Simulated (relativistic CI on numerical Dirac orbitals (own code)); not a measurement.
# Electric-dipole lines of Bk94+

Method of calculation: Dirac-Coulomb-Breit CI, orbitals from a KLI potential per configuration, model QED, unscaled Slater integrals (own radial code, finite nucleus).

Configuration list (outside the closed core 1s2): 2s, 2p, 3s, 3p, 3d, 4s, 4p, 4d, 4f, 5s, 5p, 5d, 5f, 5g, 6s, 6p, 6d. Levels of other configurations are missing.

```csv
λ vac (nm),Lower,Upper,A (s⁻¹),E lower (eV),E upper (eV)
0.05189,2p ²P°3/2 [3],4d ²D5/2 [14],1.69e+15,5750.0,29643.0
0.05410,2p ²P°1/2 [2],3d ²D3/2 [7],5.35e+15,310.5,23227.3
0.05743,2s ²S1/2 [1],3p ²P°1/2 [5],2.75e+15,0.0,21590.3
0.06936,2p ²P°3/2 [3],3d ²D5/2 [8],5.16e+15,5750.0,23625.5
0.13422,3p ²P°3/2 [6],5d ²D5/2 [21],2.83e+14,23217.6,32455.0
0.13436,3d ²D3/2 [7],5f ²F°5/2 [20],3.82e+14,23227.3,32454.9
0.13977,3d ²D5/2 [8],5f ²F°7/2 [23],3.71e+14,23625.5,32496.2
0.15728,3p ²P°1/2 [5],4d ²D3/2 [12],4.08e+14,21590.3,29473.3
0.19296,3p ²P°3/2 [6],4d ²D5/2 [14],5.63e+14,23217.6,29643.0
0.19326,3d ²D3/2 [7],4f ²F°5/2 [13],1.11e+15,23227.3,29642.8
0.20334,3d ²D5/2 [8],4f ²F°7/2 [15],1.12e+15,23625.5,29722.9
0.21562,2s ²S1/2 [1],2p ²P°3/2 [3],1.59e+14,0.0,5750.0
0.22366,3p ²P°3/2 [6],4s ²S1/2 [9],2.79e+14,23217.6,28760.9
0.34667,4p ²P°1/2 [10],5d ²D3/2 [19],6.69e+13,28791.6,32368.0
0.41520,4p ²P°3/2 [11],5d ²D5/2 [21],1.15e+14,29468.9,32455.0
0.41583,4d ²D3/2 [12],5f ²F°5/2 [20],2.00e+14,29473.3,32454.9
0.43453,4f ²F°5/2 [13],5g ²G7/2 [22],3.43e+14,29642.8,32496.1
0.43455,4d ²D5/2 [14],5f ²F°7/2 [23],2.10e+14,29643.0,32496.2
0.44321,4f ²F°7/2 [15],5g ²G9/2 [24],3.46e+14,29722.9,32520.3
0.48817,4p ²P°3/2 [11],5s ²S1/2 [16],9.17e+13,29468.9,32008.7
0.72676,3s ²S1/2 [4],3p ²P°3/2 [6],2.58e+13,21511.6,23217.6
0.75735,3p ²P°1/2 [5],3d ²D3/2 [7],1.56e+13,21590.3,23227.3
0.76506,5p ²P°3/2 [18],6d ²D5/2 [29],3.37e+13,32365.7,33986.3
0.90841,5p ²P°3/2 [18],6s ²S1/2 [25],3.63e+13,32365.7,33730.6
1.7511,4s ²S1/2 [9],4p ²P°3/2 [11],6.31e+12,28760.9,29468.9
1.8189,4p ²P°1/2 [10],4d ²D3/2 [12],4.84e+12,28791.6,29473.3
3.4723,5s ²S1/2 [16],5p ²P°3/2 [18],2.06e+12,32008.7,32365.7
3.6010,5p ²P°1/2 [17],5d ²D3/2 [19],1.71e+12,32023.7,32368.0
6.0742,6s ²S1/2 [25],6p ²P°3/2 [27],8.17e+11,33730.6,33934.7
6.2938,6p ²P°1/2 [26],6d ²D3/2 [28],7.06e+11,33739.1,33936.1
```

Terms are leading LS components. Brackets give the number of a level in order of energy, since labels repeat. The list gives strong lines, with weight on those to low levels, without lines whose two gauges differ by over a factor of 2.5. Levels whose partners in the same complex of configurations lie outside the list can be far off, and so can their lines. Rates are taken at the computed energies, electric ones in the length gauge.

At this charge energies of transitions that change n are usually good to better than 1 %, and those within a shell (Δn = 0) to a few per cent.

Question: From the table, what is the radiative lifetime of 4d ²D5/2?

Answer: The listed rates from this level add up to about 2.25e+15 s⁻¹, 99 % of its decay; with all channels τ = 4.39e-16 s.

Cost: the calculation behind this took 1.4 s on one thread (processor not recorded).
